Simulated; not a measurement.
Harmonic frequencies (cm⁻¹) at PBE0-D4/def2-TZVP from the program: 8, 61, 100, 135, 149, 324, 431, 521, 552, 584, 593, 648, 671, 677, 835, 873, 1199, 1356, 1447, 1448, 1784, 1792, 3043, 3051, 3123, 3127, 3128.

Each molecule was computed in one conformer, which needn't be the lowest.

(1) Which molecule is it?
A. `[CH3][Zn][CH2][InH2]`
B. `[CH2]1OC[SiH2][AlH]1`
C. `C[CH](F)[AlH2]`
D. `BBCC`

Results:

(1) A.

Wall times of runs on species here: PBE0-D4/def2-TZVP vibrational analysis (4 runs), 2.3 to 3.6 min each. They ran on 2 to 4 threads of various Arm Neoverse and Intel Xeon processors (where recorded). Some shared hosts; development build.
